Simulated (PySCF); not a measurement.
**A series of related compounds**

GIAO PBE0/pcSseg-1 with x2c-TZVPall-2c (s decontracted) on the heavy atoms, X2C, PBE0-D3(BJ)/def2-SVP geometries, gas phase, PySCF. M is the heaviest atom of each compound, L the lightest kind of atom bonded to it; the spin change is spin–orbit less spin-free X2C; one conformer each, equivalent atoms averaged; a dash stands where the basis or a missing run makes a value unusable.

Known, with spin–orbit coupling:
| compound | M | σ(M), ppm | δ(M), ppm (reference) | L | σ(L), ppm | spin change at L, ppm | size of Vzz(M), au |
| --- | --- | --- | --- | --- | --- | --- | --- |
| (F2In-mu-Cl)2 | In | 4287 | -310 (InCl4-) | F | 358.1 | +2.2 | 2.55 |

Fill in the table for: (F2In-mu-F)2; (F2In-mu-NH2)2; (F2In-mu-OH)2.

Answers


```
      compound   M  σ(M), ppm  δ(M), ppm (reference)  L  σ(L), ppm  spin change at L, ppm  size of Vzz(M), au
  (F2In-mu-F)2  In       4456          -479 (InCl4-)  F      389.6                   +1.3                2.67
(F2In-mu-NH2)2  In       4119          -141 (InCl4-)  N      232.5                   -4.5                1.11
 (F2In-mu-OH)2  In       4313          -336 (InCl4-)  O      320.9                   -3.8                2.07
```

Cost: 8 timed runs behind this (inputs of 8 to 12 atoms) took 2.4 to 10 min of wall time each (median 5.5 min), on one thread of Arm Neoverse V2 or Intel Xeon Platinum 8488C. The hosts were shared with other jobs.
